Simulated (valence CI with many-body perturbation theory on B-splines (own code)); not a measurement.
## Sensitivity of CI+MBPT for Sg XXXIV

Computed by valence CI with perturbative core correlation (CI+MBPT): five valence electrons over a frozen Dirac-Fock core [Xe] 4f14, radial functions for each j: 6 s, 6 p, 5 d, 5 f, 1 g, with the one-electron correlation potential Σ1, the two-electron term Σ2, the three-electron term Σ3, Breit, model QED; selected CI, second order for the rest, scaled by the run's own slope (own B-spline code, finite nucleus).

The last digits are not significant, and no measured levels were compared; by estimate large intervals hold to a few tenths of a per cent, small ones and those within an open d or f shell to about a per cent. Only levels of the ground parity were solved; by the run's estimate the other parity begins above the list, which can be wrong where configurations are misplaced.

The reference run has the lowest level (5d3/2^4 5d5/2) J=5/2 and an ionisation energy of 1074.81 eV. Its largest variational space holds 10000 state functions.

Levels are named by their leading jj configuration (3d3/2^4 stands for four electrons in 3d with j = 3/2), which in mixed levels can hold well under half, so a name can repeat and another be missing. Letters in brackets count levels of one name in rising energy.

Changed runs:
A. hole-hole ladder in Σ2 on → off
B. hole-hole ladder in Σ2 on → off; scale of Σ1 1 → 0; scale of Σ2 1 → 0; three-electron term on → off
C. averaging of valence orbitals over low configurations on → off; Breit term on → off; QED terms on → off
D. scale of Σ1 1 → 0 (bad on purpose)

Excitation energies of the reference run in cm⁻¹, and shifts in cm⁻¹:

| Level | Reference | A | B | C | D |
| --- | --- | --- | --- | --- | --- |
| (5d3/2^3 5d5/2^2) J=5/2 [a] | 189786 | -1348 | -4074 | +2560 | -1868 |
| (5d3/2^3 5d5/2^2) J=7/2 [a] | 217164 | -1221 | -1962 | +2690 | -1857 |
| (5d3/2^3 5d5/2^2) J=3/2 [a] | 220763 | +81 | -3009 | +2486 | -1858 |
| (5d3/2^3 5d5/2^2) J=11/2 | 224197 | -2448 | -702 | +3051 | -1868 |
| (5d3/2^3 5d5/2^2) J=9/2 | 234277 | -1548 | -640 | +2859 | -1899 |
| (5d3/2^3 5d5/2^2) J=5/2 [b] | 242105 | -108 | -1354 | +2707 | -1887 |
| (5d3/2^3 5d5/2^2) J=1/2 | 250730 | +619 | -1762 | +2595 | -1919 |
| (5d3/2^3 5d5/2^2) J=7/2 [b] | 251921 | -450 | -33 | +2719 | -1876 |
| (5d3/2^3 5d5/2^2) J=3/2 [b] | 292904 | +2982 | -1745 | +2518 | -1923 |
| (5d3/2^2 5d5/2^3) J=5/2 [a] | 404469 | -1459 | -7268 | +5043 | -3693 |
| (5d3/2^2 5d5/2^3) J=7/2 [a] | 425734 | -1832 | -5307 | +5255 | -3725 |
| (5d3/2^2 5d5/2^3) J=11/2 | 430379 | -3237 | -4042 | +5591 | -3732 |
| Ionisation energy (eV) | 1074.81 | -0.20 | -4.69 | +0.44 | -2.28 |

Timing: 5 timed runs behind this took 2.4 to 2.6 min of wall time each (median 2.4 min), on one thread of Arm Neoverse N1. The hosts were shared, so the times are rough.
